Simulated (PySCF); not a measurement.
C2H4BBr, SMILES C=CBBr. Heavy atoms are numbered as in [BH:1]([Br:3])[CH:4]=[CH2:5]. Hydrogens are named by the atom that carries them.

Coordinates come from a B3LYP-D3(BJ)/def2-SVP optimisation. This is a generated structure with no PubChem entry under its InChIKey; it may be hypothetical. One conformer was computed; it need not be the lowest.

All values below come from r2SCAN/def2-TZVP (PySCF).

ESP charges are fitted to the potential on shells at 1.4 to 2.0 van der Waals radii. Atomic charges (e), one atom of each kind:

```tsv
atom	ESP fit	meta-Löwdin	IAO
B1 (BH)	0.12	0.04	0.04
H on B1	-0.04	[?]	0.02
Br3	-0.12	-0.07	-0.03
C4 (CH)	-0.09	[?]	-0.29
C5 (CH2)	-0.31	-0.16	-0.21
H on C4	0.11	0.13	0.16
H on C5	0.17	[?]	0.16
```

### Question
Complete the blanks. (An estimate is asked for; the answer gives what the named calculation found.)

### Answer

- H on B1, meta-Löwdin: 0.02
- C4 (CH), meta-Löwdin: -0.21
- H on C5, meta-Löwdin: 0.13

Computed Mayer and Wiberg (Löwdin basis) orders of the bonds:
| bond | Mayer | Wiberg |
|---|---|---|
| B1–Br3 | 1.28 | 2.06 |
| B1–C4 | 1.11 | 1.35 |
| C4–C5 | 1.80 | 2.06 |
